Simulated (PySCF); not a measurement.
HClO (SMILES OCl), singlet, at a GFN2-xTB geometry, atoms displaced at random by about 0.08 Å a coordinate.

PySCF was given this input:
```python
from pyscf import gto, scf, dft

mol = gto.M(
    atom='''
O    -0.06455475    1.29013734    0.03769736
H    -0.99868168    1.29325546   -0.12081046
Cl    0.09663047   -0.41212986   -0.14552179
''',
    basis='sto-3g',
    verbose=3,
)

mf = dft.RKS(mol)
mf.xc = 'b3lyp'
mf.kernel()
g = mf.nuc_grad_method()
grad = g.kernel()
```

Problem. What does this run give for the Mulliken (on the basis functions themselves) charges in atom order, number of basis functions, nuclear repulsion energy?

Solution. 
The Mulliken (on the basis functions themselves) charges in atom order is O1 -0.19, H2 0.24, Cl3 -0.05, the number of basis functions is 15 and the nuclear repulsion energy comes out as 50.7561 Eh.
